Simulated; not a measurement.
Isolated molecules relaxed with PBE0-D4/def2-TZVP; ΔE leaves out vibrations. CCSD(T)/CBS adds triple-zeta CCSD(T) − MP2 to the extrapolated MP2 energy (def2 sets, frozen cores). Functionals use def2-TZVPP. For Ge outer-core shells are correlated without core-valence functions, which leaves a few kJ/mol of doubt a bond. Scalar relativity is left out up to krypton. Each species was taken in one conformer, which may not be the lowest.

Reaction (ligand exchange at the Si–C bond): `F[SiH2]C#[C][GeH3]` + `O[SiH2]F` → `F[SiH2]O[SiH2]F` + `C#[C][GeH3]`

```tsv
level	ΔE (kcal/mol)	difference from CCSD(T)/CBS
PBE-D4	-17.1	3.7
r2SCAN-D4	-19.7	1.1
r2SCANh-D4	-20.1	0.7
r2SCAN0-D4	-20.7	0.1
CAM-B3LYP-D4	-22.0	-1.2
PBE	-16.9	3.9
revPBE	-16.3	4.5
r2SCAN	-19.6	1.2
r2SCANh	-20.1	0.7
CAM-B3LYP	-21.8	-1.0
RPA@PBE/def2-TZVPP	-20.2	0.6
HF/def2-SVP	-23.0	-2.2
MP2/def2-SVP	-19.6	1.2
CCSD/def2-SVP	-20.5	0.3
HF/def2-TZVPP	-24.7	-3.9
CCSD/CBS(def2)	-21.7	-0.9
CCSD(T)/CBS	-20.8	0
```

Largest T1 diagnostic among the species: 0.012.

Leaving LDA and LC-ωPBE aside and taking each functional with its dispersion term where it has one, the values, not all of them listed here, spread over 6.1 kcal/mol, from BHLYP-D4 to revPBE-D4. LDA lies −1.2 kcal/mol from PBE without D4. From r2SCAN to r2SCAN0 (25 % exact exchange), in def2-TZVPP and without D4, ΔE moves by −1.0 kcal/mol. In def2-TZVPP, CCSD(T) changes the Hartree–Fock value by +4.1 kcal/mol (the triples alone add +0.9 kcal/mol) and MP2 changes it by +4.5 kcal/mol.

CCSD(T)/CBS has its own doubt, a few kJ/mol and more with outer-core shells, so smaller differences from it don't rank the levels.

Wall-clock times of runs on species here (6 to 10 atoms): revPBE-D4/def2-TZVPP single point (4 runs), 1.1 to 5.5 s each; CAM-B3LYP-D4/def2-TZVPP single point (4 runs), 1.8 to 12 s each; r2SCANh-D4/def2-TZVPP single point (4 runs), 2.4 to 12 s each; PBE0-D4/def2-TZVP vibrational analysis (4 runs), 38 s to 9 min each. They ran on 2 to 4 threads (processor not recorded). The program was a development build.
